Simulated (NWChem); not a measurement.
System: GaH4OCl; SMILES of its parts O.[Cl][GaH2]

The following NWChem deck was run.

```
start job
memory heap 200 mb stack 900 mb global 1100 mb
geometry units angstroms noautoz
  Ga     0.598960    -0.476943     0.049544
  H      1.084407    -1.012366    -1.341160
  H      1.269375    -0.638082     1.448098
  Cl    -0.696834     1.320940    -0.114828
  O     -1.209908    -1.607446     0.249906
  H     -1.823663    -0.850506     0.225173
  H     -1.414260    -2.137619    -0.531998
end
basis spherical
  * library def2-svp
end
dft
  xc xwpbe 1.00 cpbe96 1.0 hfexch 1.00
  cam 0.4 cam_alpha 0.0 cam_beta 1.0
  iterations 150
  mulliken
end
task dft energy
```

Output (shortened):

```
             Northwest Computational Chemistry Package (NWChem) 7.3.0
             --------------------------------------------------------

 C1  symmetry detected

                             Geometry "geometry" -> ""
                             -------------------------

 Output coordinates in angstroms (scale by  1.889725989 to convert to a.u.)

  No.       Tag          Charge          X              Y              Z
 ---- ---------------- ---------- -------------- -------------- --------------
    1 Ga                  31.0000     0.53186471    -0.50538801     0.00507908
    2 H                    1.0000     0.89060447    -1.03791920    -1.42464485
    3 H                    1.0000     1.05558078    -0.99294794     1.39049676
    4 Cl                  17.0000    -0.13612440     1.61410734     0.00140201
    5 O                    8.0000    -1.54493123    -1.02842964     0.06450537
    6 H                    1.0000    -1.89297324    -0.11881690     0.10617682
    7 H                    1.0000    -1.86745341    -1.39567521    -0.76935742

 Effective nuclear repulsion energy (a.u.)     269.2284509085

  pbe96 is a nonlocal functional; adding pw91lda local functional.

                                 NWChem DFT Module
                                 -----------------

 Summary of "ao basis" -> "ao basis" (spherical)
 ------------------------------------------------------------------------------
       Tag                 Description            Shells   Functions and Types
 ---------------- ------------------------------  ------  ---------------------
 Ga                         def2-svp                12       32   5s4p3d
 H                          def2-svp                 3        5   2s1p
 Cl                         def2-svp                 8       18   4s3p1d
 O                          def2-svp                 6       14   3s2p1d

            General Information
            -------------------
          SCF calculation type: DFT
          Wavefunction type:  closed shell.
          No. of atoms     :     7
          No. of electrons :    60
           Alpha electrons :    30
            Beta electrons :    30
          Charge           :     0
          Spin multiplicity:     1
          Use of symmetry is: off; symmetry adaption is: off
          Maximum number of iterations: 150
          AO basis - number of functions:    84
                     number of shells:    38
          Convergence on energy requested:  1.00D-06
          Convergence on density requested:  1.00D-05
          Convergence on gradient requested:  5.00D-04

              XC Information
              --------------
                     Hartree-Fock (Exact) Exchange  1.000
                     LC-wPBE(h)Exchange Functional  1.000
            Perdew 1991 LDA Correlation Functional  1.000 local
           PerdewBurkeErnz. Correlation Functional  1.000 non-local

           Range-Separation Parameters
           ---------------------------
           Alpha           :  0.00
           Beta            :  1.00
           Gamma           :  0.40
           Short-Range HF  :     F

             Grid Information
             ----------------
          Grid used for XC integration:  medium
          Radial quadrature: Mura-Knowles
          Angular quadrature: Lebedev.
          Tag              B.-S. Rad. Rad. Pts. Rad. Cut. Ang. Pts.
          ---              ---------- --------- --------- ---------
          Ga                  1.30      112           9.0       590
          H                   0.35       45          10.0       434
          Cl                  1.00       88          10.0       590
          O                   0.60       49           8.0       434
          Grid pruning is: on
          Number of quadrature shells:   429
          Spatial weights used:  Erf1

      Superposition of Atomic Density Guess
      -------------------------------------

 Sum of atomic energies:       -2458.98765016

      Non-variational initial energy
      ------------------------------

 Total energy =   -2459.579013
 1-e energy   =   -3961.280871
 2-e energy   =    1232.473407
 HOMO         =      -0.346198
 LUMO         =       0.039746

     ---------------------------------------------
      Total Density - Mulliken Population Analysis
     ---------------------------------------------

    Atom       Charge   Shell Charges
 -----------   ------   -------------------------------------------------------
    1 Ga  31    30.19   2.00  2.00  2.00  0.94  0.18  6.00  5.98  0.64  0.38  8.10  1.83  0.15
    2 H    1     1.20   0.70  0.50  0.01
    3 H    1     1.19   0.69  0.49  0.01
    4 Cl  17    17.58   2.00  1.99  1.23  0.72  5.94  2.20  3.47  0.01
    5 O    8     8.52   1.99  1.09  0.59  3.00  1.85  0.00
    6 H    1     0.67   0.52  0.09  0.06
    7 H    1     0.65   0.52  0.07  0.06

   convergence    iter        energy       DeltaE   RMS-Dens  Diis-err
 ---------------- ----- ----------------- --------- --------- ---------
 d= 0,ls=0.0,diis     1  -2461.8060748232 -2.73D+03  8.10D-03  5.07D-01
 d= 0,ls=0.0,diis     2  -2461.8498416483 -4.38D-02  2.58D-03  1.26D-01
 d= 0,ls=0.0,diis     3  -2461.8594360365 -9.59D-03  7.91D-04  1.42D-02
 d= 0,ls=0.0,diis     4  -2461.8607211646 -1.29D-03  2.82D-04  1.03D-03
 d= 0,ls=0.0,diis     5  -2461.8608333296 -1.12D-04  7.61D-05  2.70D-05
  Resetting Diis
 d= 0,ls=0.0,diis     6  -2461.8608386095 -5.28D-06  1.79D-05  1.00D-06
 d= 0,ls=0.0,diis     7  -2461.8608388991 -2.90D-07  4.98D-06  8.90D-08

         Total DFT energy =    -2461.860838899089
      One electron energy =    -3962.018435321927
           Coulomb energy =     1343.887934058700
    Exchange-Corr. energy =     -112.958788544404
 Nuclear repulsion energy =      269.228450908542

 Numeric. integr. density =       59.999976352336

                       DFT Final Molecular Orbital Analysis
                       ------------------------------------

[...]
```

Level: LC-wPBE (HJS exchange hole, range parameter 0.4 per bohr)/def2-SVP. Coordinates come from a PBE0/def2-SVP optimisation.
